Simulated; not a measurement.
`[F][In]([Cl])[GeH3]` + `C1=CN1` → `[GeH3][N]1C=C1` + `[F][InH][Cl]` at 298.15 K and 1 bar (cleavage of the Ge–In bond).

Gas-phase electronic energies from the program, PBE0-D4/def2-TZVP geometries. CCSD(T)/CBS is the MP2 limit (def2-TZVPP, def2-QZVPP) plus CCSD(T) − MP2 in def2-TZVPP, frozen cores. Elements past krypton have def2 core potentials. For Ge, In outer-core shells are correlated without core-valence functions, which leaves a few kJ/mol of doubt a bond. Scalar relativity is left out up to krypton.

| species | CCSD(T)/CBS energy (Eh) | H − E (kJ/mol) | S (J/(mol·K)) |
| --- | --- | --- | --- |
| `[F][In]([Cl])[GeH3]` | -2827.39267 | 91.0 | 399.0 |
| `C1=CN1` | -132.46664 | 127.0 | 248.9 |
| `[GeH3][N]1C=C1` | -2209.77329 | 165.2 | 321.8 |
| `[F][InH][Cl]` | -750.05448 | 37.6 | 308.4 |

H − E and S are ideal-gas, rigid-rotor, harmonic terms from PBE0-D4/def2-TZVP, for one conformer and one mirror image of each species. 1 Eh = 2625.50 kJ/mol, R = 8.31446 J/(mol·K).

Question: By hand: ΔE, ΔH, ΔS and ΔG.

Answer: ΔE = (-2209.77329) + (-750.05448) − (-2827.39267) − (-132.46664) = 0.03154 Eh = 82.8 kJ/mol. Δ(H − E) = 165.2 + 37.6 − 91.0 − 127.0 = -15.2, so ΔH = 67.6 kJ/mol. ΔS = 321.8 + 308.4 − 399.0 − 248.9 = -17.7 J/(mol·K). ΔG = 67.6 − 298.15 × (-17.7)/1000 = 72.9 kJ/mol.

Question: By hand: the equilibrium constant, and the temperature at which ΔG would vanish if ΔH and ΔS stayed fixed.

Answer: log₁₀ K = −ΔG/(RT ln 10) = -12.8. ΔH and −TΔS have one sign here, so there is no such temperature.

ΔH outweighs TΔS. A doubt of 5 kJ/mol in ΔE shifts log₁₀ K by 0.9 here. Other conformers and mirror images would add mixing entropy, several J/(mol·K) or more a flexible species. Modes under 60 cm⁻¹, often nearly free rotors, make the harmonic entropy too high. These are equilibria of isolated gas molecules and say nothing of rates. Largest T1 diagnostic: 0.015 (customary marks: 0.02 for closed shells, 0.045 for open ones).

Wall-clock times of runs on species here (4 to 9 atoms): PBE0-D4/def2-TZVPP single point (4 runs), 0.85 to 3.3 s each; MP2/def2-QZVPP single point (4 runs), 3.3 to 24 s each; PBE0-D4/def2-TZVP relaxation (4 runs), 4.7 to 32 s each; CCSD(T)/def2-TZVPP single point (4 runs), 5.5 s to 2.8 min each; PBE0-D4/def2-TZVP vibrational analysis (4 runs), 14 s to 2.4 min each. They ran on 2 to 4 threads of Arm Neoverse V1 or Arm Neoverse V2 (where recorded). Some hosts were shared with other jobs. The program was a development build.
